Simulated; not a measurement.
Cost against result

Saddle point of CH6O2Si, closed shell (CH₆O₂Si ([CH3][SiH]([OH])[OH]) → SiH₂O₂ ([OH][Si][OH]) + CH₄; bonds formed: C2–H3; bonds broken: Si1–C2, Si1–H3), PBE0-D4/def2-TZVP structure:

```
atom    x (Å)    y (Å)    z (Å)
 Si1  -0.5711   0.8866  -0.0101
  C2   0.7554  -0.6727   0.7192
  H3   0.2605   0.7546   1.2273
  O4  -1.9055  -0.0655  -0.1429
  O5   0.2356   0.9920  -1.4564
  H6   0.2564  -1.3255   1.4328
  H7   0.7781  -1.1055  -0.2884
  H8   1.7773  -0.4442   1.0213
  H9  -1.8063  -0.8808  -0.6433
 H10   0.2196   1.8610  -1.8595
```

Barriers are electronic and count from the start structure reached by relaxing down the imaginary mode.

Program: an electronic-structure code. Basis: as named in each row. Cores are frozen in the correlated methods. B3LYP uses VWN-RPA correlation. Extrapolation: Hartree–Fock as exp(−7.88 √X), correlation as X^−2.97.

Times are rough, for one single point on 4 threads of a shared host (Arm Neoverse V1).

The estimate by CCSD(T) at an estimated basis limit (MP2 extrapolated from triple and quadruple zeta, plus CCSD(T) − MP2 in triple zeta) is 87.02 kcal/mol.

```
      method       basis  time (s)  barrier (kcal/mol)  method less estimate
          HF      STO-3G   under 1              133.14                 46.13
      PBE-D4      STO-3G   under 1               93.79                  6.77
       SPW92    def2-SVP   under 1               72.82                -14.19
    B3LYP-D4       6-31G   under 1               79.89                 -7.13
      PBE-D4    def2-SVP   under 1               74.94                -12.07
     PBE0-D4    def2-SVP   under 1               83.18                 -3.83
       SPW92  def2-TZVPP   under 1               73.90                -13.11
      PBE-D4  def2-TZVPP         2               76.00                -11.02
     BLYP-D4  def2-TZVPP         2               77.75                 -9.26
    B3LYP-D4  def2-TZVPP         2               84.29                 -2.73
    BHLYP-D4  def2-TZVPP         2               93.56                  6.54
     PBE0-D4  def2-TZVPP         2               83.97                 -3.05
CAM-B3LYP-D4  def2-TZVPP         2               89.02                  2.00
     CCSD(T)    def2-SVP         3               87.73                  0.71
     wB97M-V    def2-SVP         3               86.70                 -0.32
   r2SCAN-D4  def2-TZVPP         3               82.18                 -4.84
  r2SCAN0-D4  def2-TZVPP         3               87.69                  0.67
    PBE-QIDH  def2-TZVPP         4               90.09                  3.07
      B2PLYP  def2-TZVPP         5               86.96                 -0.06
  RPA on PBE  def2-TZVPP         5               85.04                 -1.98
     wB97X-V  def2-TZVPP         6               90.65                  3.64
     wB97M-V  def2-TZVPP         6               87.74                  0.72
      B97M-V  def2-TZVPP         6               83.26                 -3.75
         MP2  def2-QZVPP        16               88.89                  1.87
     CCSD(T)  def2-TZVPP        66               87.40                  0.38
```

All methods are single points on the PBE0-D4 structures.

No T1 diagnostic of these runs exceeds 0.014. The restricted Hartree–Fock reference is unstable towards an unrestricted one at one or more of these structures.

Losses and insertions of silylenes and their heavier kin drive the gas-phase chemistry of silicon and germanium vapour deposition.

Labels in which every atom is bracketed show which atoms are joined, not bond orders.
